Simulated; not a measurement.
Reactions of `CC(C)(C)[O][In]([F])[Cl]`.

Computed with an electronic-structure code on PBE0-D4/def2-TZVP structures; ΔE is electronic, products minus reactants. CCSD(T)/CBS adds triple-zeta CCSD(T) − MP2 to the extrapolated MP2 energy (def2 sets, frozen cores). This one scheme is used for every species, atoms too. Open shells (•) are unrestricted, without spin–orbit coupling. Spin–orbit coupling would lower the free atoms: a little for C, Cl, F, O; strongly for In. Elements past krypton have def2 core potentials. For In, Se outer-core shells are correlated without core-valence functions, so the limit isn't a true one: a few kJ/mol of doubt a bond, and 10 to 20 or more in all where bonds break to atoms. Scalar relativity is left out up to krypton. Each species was taken in one conformer, which may not be the lowest.

Problem. Order these by ΔE at CCSD(T)/CBS, lowest first. (Estimate.)
A. `CC(C)(C)[O][In]([F])[Cl]` + ethane → `C[CH2][In]([F])[Cl]` + tert-butanol
B. `CC(C)(C)[O][In]([F])[Cl]` + `O=C/C=C\O` → `[F][In-]1([Cl])[O]C=CC=[O+]1` + tert-butanol
C. `CC(C)(C)[O][In]([F])[Cl]` → `C[C](C)C`• + `[O][In]([F])[Cl]`•
D. `CC(C)(C)[O][In]([F])[Cl]` + H₂ → `[F][InH][Cl]` + tert-butanol
E. `CC(C)(C)[O][In]([F])[Cl]` → 4 C• + Cl• + F• + 9 H• + In• + O•
F. `CC(C)(C)[O][In]([F])[Cl]` + HCl → `[F][In]([Cl])[Cl]` + tert-butanol
G. `CC(C)(C)[O][In]([F])[Cl]` + CH₃OH → `C[O][In]([F])[Cl]` + tert-butanol
H. `CC(C)(C)[O][In]([F])[Cl]` + H₂Se → `[F][In]([Cl])[SeH]` + tert-butanol

Solution. B (-26.1 kcal/mol), H (-20.0 kcal/mol), F (-17.1 kcal/mol), D (+0.9 kcal/mol), G (+3.4 kcal/mol), A (+8.3 kcal/mol), C (+105.3 kcal/mol), E (+1542.3 kcal/mol).

Largest T1 diagnostic: 0.018, for `O=C/C=C\O`.

Wall-clock times of runs on species here (2 to 17 atoms): PBE0-D4/def2-TZVP relaxation (16 runs), 0.15 to 91 s each on 2 to 4 threads, plus one NVIDIA H100 GPU for 2 of the runs; PBE0-D4/def2-TZVP vibrational analysis (14 runs), 0.15 s to 3.2 min each on 2 to 4 threads, plus one NVIDIA H100 GPU for one of the runs. They ran on various AMD EPYC, Arm Neoverse and Intel Xeon processors (where recorded). Some hosts and some GPUs were shared, and the program was a development build.
